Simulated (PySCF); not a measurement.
Acid–base and redox partners of OS(=O)(=O)O. Gas-phase values, no solvent. One relaxed conformer stands for each flexible species; it need not be the lowest. Strings in code marks are SMILES.

The numbers are results of PBE-D3(BJ)/def2-TZVP // PBE0-D3(BJ)/def2-TZVP run with PySCF, not measurements. Excitations are Tamm–Dancoff values on a coarser integration grid. The basis has no diffuse functions, so Rydberg states are missing or too high.

```json
[
 {"species": "neutral parent (`O=S(=O)(O)O` (O–S–O–H torsion -162°, O–S–O–H torsion -27°))", "T1 excitation (TDA) (eV)": "7.00", "S1–T1 gap (TDA) (eV)": "___", "LUMO (eV)": "-0.80", "HOMO (eV)": "-7.91"},
 {"species": "proton added at O1 (`O=S(O)(O)=[OH+]` (O–S–O–H torsion -40°, O–S–O–H torsion -40°))", "T1 excitation (TDA) (eV)": "___", "S1–T1 gap (TDA) (eV)": "0.30", "LUMO (eV)": "___", "HOMO (eV)": "-14.69"},
 {"species": "proton added at O4 (`O=S(=O)(O)[OH2+]` (not the most basic site))", "T1 excitation (TDA) (eV)": "5.99", "S1–T1 gap (TDA) (eV)": "0.35", "LUMO (eV)": "-8.24", "HOMO (eV)": "-14.45"},
 {"species": "H atom removed from O4 (`O=S([O])(=O)O` (O–S–O–H torsion 53°))", "T1 excitation (TDA) (eV)": "–", "S1–T1 gap (TDA) (eV)": "–", "LUMO (eV)": "–", "HOMO (eV)": "–"}
]
```

Problem. Fill in the missing entries.

Solution. 
- neutral parent (`O=S(=O)(O)O` (O–S–O–H torsion -162°, O–S–O–H torsion -27°)), S1–T1 gap (TDA) (eV): 0.17
- proton added at O1 (`O=S(O)(O)=[OH+]` (O–S–O–H torsion -40°, O–S–O–H torsion -40°)), T1 excitation (TDA) (eV): 7.90
- proton added at O1 (`O=S(O)(O)=[OH+]` (O–S–O–H torsion -40°, O–S–O–H torsion -40°)), LUMO (eV): -6.62
